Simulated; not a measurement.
Values are calculated unless marked as measured or tabulated.
Coulomb parameter of the 5f shell of the uranium ion U+ in the model configuration [Rn] 5f1 6d2 7s2, as a second difference U = [E(n + 0.5) + E(n - 0.5) - 2 E(n)] / (0.5)^2 with all orbitals relaxed. "Bare": the charge of the atom changes with n. "Screened": the 6d shell takes up the change at fixed total charge, which measures U(5f,5f) + U(6d,6d) - 2 U(5f,6d). Level of theory: scalar-relativistic Kohn-Sham, LDA (Slater exchange, Perdew-Wang correlation), spin-unpolarised, spherical densities, point nucleus (a radial shooting solver on a logarithmic mesh with Libxc functionals).

case                  configuration  E - E(n) (eV)
start              [Rn] 5f1 6d2 7s2          0.000
bare +0.5        [Rn] 5f1.5 6d2 7s2         -7.404
bare -0.5        [Rn] 5f0.5 6d2 7s2         10.473
screened +0.5  [Rn] 5f1.5 6d1.5 7s2         -3.061
screened -0.5  [Rn] 5f0.5 6d2.5 7s2          3.716

U(bare) = 12.276 eV, U(screened by 6d) = 2.618 eV, against the Slater integral F0(5f,5f) = 18.792 eV with frozen orbitals.

Run times: 5 timed runs behind this took 0.18 to 0.19 s of wall time each (median 0.18 s), on one thread (processor not recorded).
